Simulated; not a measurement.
Input (BLYP/def2-TZVP):

Input:
```yaml
crystal:
  periodic: [false, false, false]
  atoms:
    - {symbol: Lu, position_ang: [0.15302992, -0.14736871, -0.20865338]}
    - {symbol: F, position_ang: [-1.78418057, -0.04313885, 0.46315687]}
    - {symbol: F, position_ang: [-0.79075941, 1.66557719, -0.01509138]}
    - {symbol: F, position_ang: [1.36770395, -0.45986298, 1.19797781]}
basis:
  gaussian:
    orbitals: def2-TZVP
hamiltonian:
  xc: {name: BLYP}
total_charge: 1
magnetization: {spin_polarized: true, initial_magnetization: 1}
output: {forces: true}
```

End of the output:

```
WARN dft: RAYON_NUM_THREADS=1 ignored (pool sized by the plan → 1); use --threads N
Functional definition: BLYP
integrals: 0.14 GiB planned
1222 factors; their error is unknown
mean field: 0.96 GiB planned
mean field evaluation 1: about -41733.8771 eV, gradient 1.7e2 eV
mean field evaluation 2: about -40380.5831 eV, gradient 7.3e2 eV
mean field evaluation 4: about -41510.2896 eV, gradient 3.0e2 eV
mean field evaluation 8: about -41773.6347 eV, gradient 1.4e2 eV
mean field evaluation 16: about -41792.6815 eV, gradient 3.7e-4 eV
mean field evaluation 32: about -41781.5238 eV, gradient 4.3e1 eV
mean field evaluation 64: about -41792.5766 eV, gradient 6.3e0 eV
mean field -41792.68149065 eV, -1535.8527166844 hartree, gradient 2.5e-5 eV, S^2 0.753777; 6 other end points of the search recorded, 0 dependent functions left out
the calculation of the forces begins
reference -41792.68183837 eV, -1535.8527294629 hartree; 35, 34 occupied and 154, 155 virtual orbitals, 1222 factors
Total energy: -41792.68183837 eV, -1535.8527294629 hartree
Atom 0 at     0.153030    -0.147369    -0.208653 Å, force    -0.036071    -0.098708    -0.427598 eV/Å
Atom 1 at    -1.784181    -0.043139     0.463157 Å, force    -0.303081    -0.273018     0.147905 eV/Å
Atom 2 at    -0.790759     1.665577    -0.015091 Å, force     0.099702     0.419781    -0.046001 eV/Å
Atom 3 at     1.367704    -0.459863     1.197978 Å, force     0.239450    -0.048055     0.325694 eV/Å
Dipole moment:     0.241731    -0.435450    -1.053679 e Å
```
